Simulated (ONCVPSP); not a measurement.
# Building the ONCV potential for Ge (PBEsol, scalar-relativistic).

ONCVPSP 4.0.1 input, shortened (lines: element, Z, core and valence counts, functional; n l f; lmax; l rc ep ncon nbas qcut; lloc lpopt rc5 dvloc0; l nproj debl; icmod fcfact rcfact), PBEsol, scalar-relativistic:

```
  Ge 32.00    5    2  -116133      upf
    1    0    2.00
    2    0    2.00
    2    1    6.00
    3    0    2.00
    3    1    6.00
    3    2   10.00
    4    0    2.00
    2
    0    1.25    0.00    4    8    4.20
    1    1.35    0.16    3    8    7.40
    2    1.30    0.00    4    9   14.60
    4    5    0.95    4.00
    0    2    2.30
    1    2    2.60
    2    2    1.90
    0    0.00    0.00
```

All-electron outer shells of the reference configuration (PBEsol, scalar-relativistic, ld1.x):

| shell | level (eV) | outermost node (bohr) | outermost maximum (bohr) |
| --- | --- | --- | --- |
| 3p | -135.41 | 0.23 | 0.54 |
| 3d | -49.23 | – | 0.50 |
| 4s | -29.28 | 0.77 | 1.66 |

(1) Is a potential produced?

Results:

(1) No. ONCVPSP 4.0.1 stopped with "optimize: ERROR ps0norm > uunorm, code will stop": the continuity conditions at rc already need more norm inside rc than the all-electron wave has, so norm conservation cannot be met. It happened in the s channel.

The ONCVPSP run behind this lasted 0.2 s of wall time on one thread (processor not recorded).
